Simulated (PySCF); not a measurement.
PySCF input file for C3H6OSi, SMILES [SiH3][C@H]1OC=C1, PBE/def2-TZVP. Coordinates come from a B3LYP-D3(BJ)/def2-SVP optimisation. The structure was generated by enumeration; whether it is a known compound was not checked.

```python
import numpy as np
from pyscf import gto, scf, dft, lo
from pyscf.data import radii
from pyscf.prop.polarizability import rks as pol

mol = gto.M(
    atom='''
    Si    1.61208777    0.23257379   -0.11090256
    C    -0.21510016    0.08681577   -0.61866065
    C    -1.22576607    0.86623335    0.19344517
    C    -1.62890285   -0.31852503    0.68913044
    O    -0.77689200   -1.14465084   -0.01371737
    H     2.13655941    1.55621624   -0.56032514
    H     1.69930646    0.12790769    1.37030996
    H     2.41045984   -0.84817393   -0.75651890
    H    -0.36875678    0.06982806   -1.71111304
    H    -1.47487875    1.91509934    0.32449960
    H    -2.33816853   -0.72684839    1.41203270
    ''',
    basis='def2-TZVP',
    charge=0,
    spin=0,
    max_memory=1600,
    verbose=4,
)
mf = dft.RKS(mol, xc='pbe').density_fit(auxbasis='def2-universal-jkfit')
mf.grids.level = 3
mf.conv_tol = 1e-10
mf.max_cycle = 100
mf.kernel()
mf.analyze()

# [left out here: the lines that compute and print the populations, bond orders and multipoles]
```

It prints:

```
PySCF version 2.14.0

[INPUT] verbose = 4
[INPUT] num. atoms = 11
[INPUT] num. electrons = 46
[INPUT] charge = 0
[INPUT] spin (= nelec alpha-beta = 2S) = 0
[INPUT] symmetry False subgroup None
[INPUT] Mole.unit = angstrom
[INPUT] Symbol           X                Y                Z      unit          X                Y                Z       unit  Magmom
[INPUT]  1 Si     1.612087770000   0.232573790000  -0.110902560000 AA    3.046404374061   0.439500766852  -0.209575464913 Bohr   0.0
[INPUT]  2 C     -0.215100160000   0.086815770000  -0.618660650000 AA   -0.406480391750   0.164058028593  -1.169099192545 Bohr   0.0
[INPUT]  3 C     -1.225766070000   0.866233350000   0.193445170000 AA   -2.316362165084   1.636943791465   0.365558391420 Bohr   0.0
[INPUT]  4 C     -1.628902850000  -0.318525030000   0.689130440000 AA   -3.078180270023  -0.601925070519   1.302267795701 Bohr   0.0
[INPUT]  5 O     -0.776892000000  -1.144650840000  -0.013717370000 AA   -1.468113108366  -2.163076595853  -0.025922072449 Bohr   0.0
[INPUT]  6 H      2.136559410000   1.556216240000  -0.560325140000 AA    4.037512133762   2.940822484200  -1.058861055309 Bohr   0.0
[INPUT]  7 H      1.699306460000   0.127907690000   1.370309960000 AA    3.211223811104   0.241710503326   2.589510530164 Bohr   0.0
[INPUT]  8 H      2.410459840000  -0.848173930000  -0.756518900000 AA    4.555108931863  -1.602816433696  -1.429613529057 Bohr   0.0
[INPUT]  9 H     -0.368756780000   0.069828060000  -1.711113040000 AA   -0.696849320776   0.131955909210  -3.233535013772 Bohr   0.0
[INPUT] 10 H     -1.474878750000   1.915099340000   0.324499600000 AA   -2.787116904441   3.619013253935   0.613215371531 Bohr   0.0
[INPUT] 11 H     -2.338168530000  -0.726848390000   1.412032700000 AA   -4.418498154777  -1.373544391181   2.668355081930 Bohr   0.0

nuclear repulsion = 215.295494226739
number of shells = 81
number of NR pGTOs = 295
number of NR cGTOs = 197
basis = def2-TZVP
ecp = {}


[settings echo left out]
init E= -482.659402823733
  HOMO = -0.278832806444555  LUMO = -0.0793821826433138  gap/eV = 5.42733
cycle= 1 E= -482.179647137895  delta_E= 0.48  |g|= 0.617  |ddm|= 2.59
  HOMO = -0.0885325077775505  LUMO = 0.00569237464690913  gap/eV = 2.56399
cycle= 2 E= -481.846231955908  delta_E= 0.333  |g|= 1.42  |ddm|= 2.39
  HOMO = -0.191058535103821  LUMO = -0.0139079971738566  gap/eV = 4.82051
cycle= 3 E= -482.234940522711  delta_E= -0.389  |g|= 0.308  |ddm|= 2.03
  HOMO = -0.210004571362632  LUMO = -0.028110755383565  gap/eV = 4.94958
cycle= 4 E= -482.252618650163  delta_E= -0.0177  |g|= 0.138  |ddm|= 0.29
  HOMO = -0.205874796139675  LUMO = -0.0288450512336761  gap/eV = 4.81722
cycle= 5 E= -482.256891780764  delta_E= -0.00427  |g|= 0.0496  |ddm|= 0.115
  HOMO = -0.202243656143388  LUMO = -0.024827950842799  gap/eV = 4.82773
cycle= 6 E= -482.257467586911  delta_E= -0.000576  |g|= 0.0153  |ddm|= 0.0454
  HOMO = -0.2034038184119  LUMO = -0.0258775177974794  gap/eV = 4.83074
cycle= 7 E= -482.257528407672  delta_E= -6.08e-05  |g|= 0.00145  |ddm|= 0.0135
  HOMO = -0.20345455655351  LUMO = -0.0259090241293608  gap/eV = 4.83126
cycle= 8 E= -482.257528864855  delta_E= -4.57e-07  |g|= 0.000566  |ddm|= 0.00169
  HOMO = -0.203434538948464  LUMO = -0.0258845527121904  gap/eV = 4.83138
cycle= 9 E= -482.257528932443  delta_E= -6.76e-08  |g|= 0.000226  |ddm|= 0.00054
  HOMO = -0.203438109841557  LUMO = -0.0258863614267363  gap/eV = 4.83143
cycle= 10 E= -482.25752894479  delta_E= -1.23e-08  |g|= 3.83e-05  |ddm|= 0.000178
  HOMO = -0.203439618095857  LUMO = -0.0258880610626961  gap/eV = 4.83142
cycle= 11 E= -482.257528945123  delta_E= -3.33e-10  |g|= 1.23e-05  |ddm|= 4.82e-05
  HOMO = -0.203438768197088  LUMO = -0.0258874291954175  gap/eV = 4.83142
cycle= 12 E= -482.257528945164  delta_E= -4.2e-11  |g|= 2.01e-06  |ddm|= 1.73e-05
  HOMO = -0.203438697140655  LUMO = -0.0258874386510729  gap/eV = 4.83142
Extra cycle  E= -482.257528945165  delta_E= -2.27e-13  |g|= 4.41e-06  |ddm|= 7.86e-06
converged SCF energy = -482.257528945165
**** SCF Summaries ****
Total Energy =                        -482.257528945164722
Nuclear Repulsion Energy =             215.295494226738782
One-electron Energy =                -1089.896830866054643
Two-electron Energy =                  392.343807694151110
Two-electron Coulomb Energy =          439.928714174826382
DFT Exchange-Correlation Energy =      -47.584906480675244
HOMO-LUMO gap [eV] =                     4.831415833096814
**** MO energy ****
MO #1   energy= -65.3993723979106  occ= 2
MO #2   energy= -18.7857180490634  occ= 2
MO #3   energy= -9.9465549029432   occ= 2
MO #4   energy= -9.93876758051211  occ= 2
MO #5   energy= -9.88607440051793  occ= 2
MO #6   energy= -5.04842723270382  occ= 2
MO #7   energy= -3.45835097581038  occ= 2
MO #8   energy= -3.45803414151897  occ= 2
MO #9   energy= -3.45782445474198  occ= 2
MO #10  energy= -0.995836528513763 occ= 2
MO #11  energy= -0.684763925281501 occ= 2
MO #12  energy= -0.626061127535856 occ= 2
[...]
pop of  0 Si 4dz^2        0.00212
pop of  0 Si 4dxz         0.00117
pop of  0 Si 4dx2-y2      0.00111
pop of  0 Si 4f-3         0.00025
pop of  0 Si 4f-2         0.00036
pop of  0 Si 4f-1         0.00009
pop of  0 Si 4f+0         0.00101
pop of  0 Si 4f+1         0.00011
pop of  0 Si 4f+2         0.00011
pop of  0 Si 4f+3         0.00080
pop of  1 C 1s            1.99986
pop of  1 C 2s            1.05850
pop of  1 C 3s            0.00300
pop of  1 C 4s            0.00171
pop of  1 C 5s            0.00016
pop of  1 C 2px           1.12518
pop of  1 C 2py           0.80046
pop of  1 C 2pz           1.07641
pop of  1 C 3px           0.00246
pop of  1 C 3py           0.00392
pop of  1 C 3pz           0.00266
pop of  1 C 4px           0.00092
pop of  1 C 4py           0.00033
pop of  1 C 4pz           0.00065
pop of  1 C 3dxy          0.00179
pop of  1 C 3dyz          0.00336
pop of  1 C 3dz^2         0.00189
pop of  1 C 3dxz          0.00155
pop of  1 C 3dx2-y2       0.00258
pop of  1 C 4dxy          0.00032
pop of  1 C 4dyz          0.00014
pop of  1 C 4dz^2         0.00026
pop of  1 C 4dxz          0.00026
pop of  1 C 4dx2-y2       0.00047
pop of  1 C 4f-3          0.00016
pop of  1 C 4f-2          0.00006
pop of  1 C 4f-1          0.00006
pop of  1 C 4f+0          0.00108
pop of  1 C 4f+1          0.00022
pop of  1 C 4f+2          0.00014
pop of  1 C 4f+3          0.00044
pop of  2 C 1s            1.99985
pop of  2 C 2s            1.00571
pop of  2 C 3s            0.00346
pop of  2 C 4s            0.00038
pop of  2 C 5s            0.00007
pop of  2 C 2px           1.03980
pop of  2 C 2py           1.09197
pop of  2 C 2pz           1.08023
pop of  2 C 3px           0.00605
pop of  2 C 3py           0.00359
pop of  2 C 3pz           0.00660
pop of  2 C 4px           0.00061
pop of  2 C 4py           0.00112
pop of  2 C 4pz           0.00062
pop of  2 C 3dxy          0.00111
pop of  2 C 3dyz          0.00108
pop of  2 C 3dz^2         0.00096
pop of  2 C 3dxz          0.00090
pop of  2 C 3dx2-y2       0.00172
pop of  2 C 4dxy          0.00024
pop of  2 C 4dyz          0.00022
pop of  2 C 4dz^2         0.00011
pop of  2 C 4dxz          0.00024
pop of  2 C 4dx2-y2       0.00018
pop of  2 C 4f-3          0.00063
pop of  2 C 4f-2          0.00049
pop of  2 C 4f-1          0.00056
pop of  2 C 4f+0          0.00021
pop of  2 C 4f+1          0.00017
pop of  2 C 4f+2          0.00033
pop of  2 C 4f+3          0.00048
pop of  3 C 1s            1.99986
pop of  3 C 2s            0.98779
pop of  3 C 3s            0.00544
pop of  3 C 4s            0.00054
pop of  3 C 5s            0.00010
pop of  3 C 2px           0.97407
pop of  3 C 2py           0.92801
pop of  3 C 2pz           1.00854
pop of  3 C 3px           0.00410
pop of  3 C 3py           0.00938
pop of  3 C 3pz           0.00372
pop of  3 C 4px           0.00049
pop of  3 C 4py           0.00060
pop of  3 C 4pz           0.00056
pop of  3 C 3dxy          0.00215
pop of  3 C 3dyz          0.00261
pop of  3 C 3dz^2         0.00188
pop of  3 C 3dxz          0.00291
pop of  3 C 3dx2-y2       0.00182
pop of  3 C 4dxy          0.00025
pop of  3 C 4dyz          0.00016
pop of  3 C 4dz^2         0.00020
pop of  3 C 4dxz          0.00019
pop of  3 C 4dx2-y2       0.00036
pop of  3 C 4f-3          0.00024
pop of  3 C 4f-2          0.00072
pop of  3 C 4f-1          0.00013
pop of  3 C 4f+0          0.00063
pop of  3 C 4f+1          0.00079
pop of  3 C 4f+2          0.00046
pop of  3 C 4f+3          0.00019
pop of  4 O 1s            1.99993
pop of  4 O 2s            1.68308
pop of  4 O 3s            0.00455
pop of  4 O 4s            0.00049
pop of  4 O 5s            0.00003
pop of  4 O 2px           1.51551
pop of  4 O 2py           1.52872
pop of  4 O 2pz           1.57209
pop of  4 O 3px           0.00495
pop of  4 O 3py           0.00244
pop of  4 O 3pz           0.00525
pop of  4 O 4px           0.00017
pop of  4 O 4py           0.00015
pop of  4 O 4pz           0.00009
pop of  4 O 3dxy          0.00309
pop of  4 O 3dyz          0.00289
pop of  4 O 3dz^2         0.00139
pop of  4 O 3dxz          0.00117
pop of  4 O 3dx2-y2       0.00280
pop of  4 O 4dxy          0.00014
pop of  4 O 4dyz          0.00011
pop of  4 O 4dz^2         0.00011
pop of  4 O 4dxz          0.00016
pop of  4 O 4dx2-y2       0.00018
pop of  4 O 4f-3          0.00003
pop of  4 O 4f-2          0.00024
pop of  4 O 4f-1          0.00002
pop of  4 O 4f+0          0.00006
pop of  4 O 4f+1          0.00010
pop of  4 O 4f+2          0.00008
pop of  4 O 4f+3          0.00002
pop of  5 H 1s            1.07227
pop of  5 H 2s            0.00310
pop of  5 H 3s            0.00068
pop of  5 H 2px           0.00042
pop of  5 H 2py           0.00268
pop of  5 H 2pz           0.00031
pop of  6 H 1s            1.06070
pop of  6 H 2s            0.00347
pop of  6 H 3s            0.00047
pop of  6 H 2px           0.00004
pop of  6 H 2py           0.00004
pop of  6 H 2pz           0.00326
pop of  7 H 1s            1.06841
pop of  7 H 2s            0.00348
pop of  7 H 3s            0.00065
pop of  7 H 2px           0.00091
pop of  7 H 2py           0.00186
pop of  7 H 2pz           0.00064
pop of  8 H 1s            0.85580
pop of  8 H 2s            0.00478
pop of  8 H 3s            0.00290
pop of  8 H 2px           0.00020
pop of  8 H 2py           0.00036
pop of  8 H 2pz           0.00068
pop of  9 H 1s            0.85466
pop of  9 H 2s            0.00478
pop of  9 H 3s            0.00302
pop of  9 H 2px           0.00021
pop of  9 H 2py           0.00074
pop of  9 H 2pz           0.00022
pop of  10 H 1s           0.85783
pop of  10 H 2s           0.00618
pop of  10 H 3s           0.00324
pop of  10 H 2px          0.00049
pop of  10 H 2py          0.00019
pop of  10 H 2pz          0.00051
 [note: PySCF takes these on meta-Lowdin orbitals]
 ** Mulliken atomic charges  **
charge of    0Si =      0.42974
charge of    1C =     -0.09100
charge of    2C =     -0.24967
charge of    3C =      0.06112
charge of    4O =     -0.33004
charge of    5H =     -0.07945
charge of    6H =     -0.06798
charge of    7H =     -0.07594
charge of    8H =      0.13528
charge of    9H =      0.13637
charge of   10H =      0.13156
Dipole moment(X, Y, Z, Debye): -0.36018,  0.98646, -0.08570
Mulliken charges [ 0.1341  0.0173 -0.2497  0.0263 -0.238  -0.0252 -0.014  -0.0193  0.1166
  0.1277  0.124 ] spin [0. 0. 0. 0. 0. 0. 0. 0. 0. 0. 0.]
lowdin charges [ 0.2734 -0.3663 -0.2078 -0.2536  0.2324 -0.0286 -0.0218 -0.0283  0.147
  0.1296  0.1241] spin [0. 0. 0. 0. 0. 0. 0. 0. 0. 0. 0.]
meta_lowdin charges [ 0.4297 -0.091  -0.2497  0.0611 -0.33   -0.0795 -0.068  -0.0759  0.1353
  0.1364  0.1316] spin [0. 0. 0. 0. 0. 0. 0. 0. 0. 0. 0.]
IAO charges [ 0.5661 -0.1665 -0.2788  0.0383 -0.3421 -0.1098 -0.0958 -0.1041  0.1657
  0.1653  0.1617] spin [0. 0. 0. 0. 0. 0. 0. 0. 0. 0. 0.]
bond order Si1-C2: Mayer 0.951, Wiberg (Lowdin) 1.094
bond order Si1-C3: Mayer 0.054, Wiberg (Lowdin) 0.156
bond order C2-C3: Mayer 1.013, Wiberg (Lowdin) 1.199
bond order C2-C4: Mayer 0.054, Wiberg (Lowdin) 0.505
bond order C3-C4: Mayer 1.800, Wiberg (Lowdin) 1.942
bond order Si1-O5: Mayer 0.056, Wiberg (Lowdin) 0.135
bond order C2-O5: Mayer 0.943, Wiberg (Lowdin) 1.252
bond order C3-O5: Mayer 0.072, Wiberg (Lowdin) 0.357
bond order C4-O5: Mayer 1.100, Wiberg (Lowdin) 1.548
bond order Si1-H6: Mayer 0.937, Wiberg (Lowdin) 0.948
bond order Si1-H7: Mayer 0.945, Wiberg (Lowdin) 0.949
bond order Si1-H8: Mayer 0.941, Wiberg (Lowdin) 0.951
bond order C2-H9: Mayer 0.912, Wiberg (Lowdin) 0.833
bond order C3-H10: Mayer 0.947, Wiberg (Lowdin) 0.879
bond order C4-H11: Mayer 0.948, Wiberg (Lowdin) 0.889
dipole / D [-0.3602  0.9865 -0.0857] traceless quadrupole (Buckingham) / D A [[ 0.6525 -0.5039 -3.0195]
 [-0.5039 -2.2255 -1.2351]
 [-3.0195 -1.2351  1.573 ]]
ESP charges [ 0.0725  0.25   -0.571   0.0829 -0.2883 -0.0311  0.0008 -0.0315  0.0966
  0.258   0.1612]
Isotropic polarizability 65.2328195175
Polarizability anisotropy 16.1404767127
```

The run converged.

Cost: around 70 core-seconds (rough).
